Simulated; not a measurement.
The geometry has C3v symmetry (within 0.05 Å) and had no frequency check at the DFT level, so a distortion to lower symmetry isn't ruled out.

B3LYP has the VWN-RPA correlation part, as in Gaussian. 

# adamantane-like cage (HSi)3(tert-butylSi)O6 (charge 0, multiplicity 1)

These are B3LYP-D3(BJ)/def2-SVP run with values and carry that method's errors.

* **HOMO**: -8.18 eV
* **dipole moment**: 1.16 D
* **LUMO**: 0.89 eV
* **HOMO–LUMO gap**: 9.07 eV
* **total energy**: -1768.8414 Ha

Bonded distances (Å): Si1–O5 1.686, Si1–O6 1.686, Si1–O7 1.686, Si1–C14 1.855, Si2–O5 1.673, Si2–O9 1.677, Si2–O10 1.677, Si2–H11 1.465, Si3–O6 1.673, Si3–O8 1.677, Si3–O10 1.677, Si3–H12 1.465, Si4–O7 1.673, Si4–O8 1.677, Si4–O9 1.677, Si4–H13 1.465, C14–C15 1.540, C14–C16 1.540, C14–C17 1.540, C15–H18 1.104, C15–H19 1.101, C15–H20 1.101, C16–H21 1.101, C16–H22 1.101, C16–H23 1.104, C17–H24 1.101, C17–H25 1.101, C17–H26 1.104. Angles (°): O5–Si1–O6 104.8, O5–Si1–O7 104.8, O5–Si1–C14 113.9, O6–Si1–O7 104.8, O6–Si1–C14 113.8, O7–Si1–C14 113.8, O5–Si2–O9 105.6, O5–Si2–O10 105.6, O5–Si2–H11 113.3, O9–Si2–O10 105.4, O9–Si2–H11 113.1, O10–Si2–H11 113.1, O6–Si3–O8 105.6, O6–Si3–O10 105.6, O6–Si3–H12 113.3, O8–Si3–O10 105.4, O8–Si3–H12 113.1, O10–Si3–H12 113.1, O7–Si4–O8 105.6, O7–Si4–O9 105.6, O7–Si4–H13 113.3, O8–Si4–O9 105.4, O8–Si4–H13 113.1, O9–Si4–H13 113.1, Si1–O5–Si2 117.6, Si1–O6–Si3 117.6, Si1–O7–Si4 117.6, Si3–O8–Si4 116.9, Si2–O9–Si4 116.9, Si2–O10–Si3 116.9, Si1–C14–C15 108.5, Si1–C14–C16 108.4, Si1–C14–C17 108.4, C15–C14–C16 110.5, C15–C14–C17 110.5, C16–C14–C17 110.5, C14–C15–H18 109.9, C14–C15–H19 111.6, C14–C15–H20 111.5, H18–C15–H19 107.9, H18–C15–H20 107.9, H19–C15–H20 107.9, C14–C16–H21 111.5, C14–C16–H22 111.6, C14–C16–H23 109.9, H21–C16–H22 107.9, H21–C16–H23 107.9, H22–C16–H23 107.9, C14–C17–H24 111.5, C14–C17–H25 111.5, C14–C17–H26 109.9, H24–C17–H25 107.9, H24–C17–H26 107.9, H25–C17–H26 107.9.
Charge 0, spin multiplicity 1.
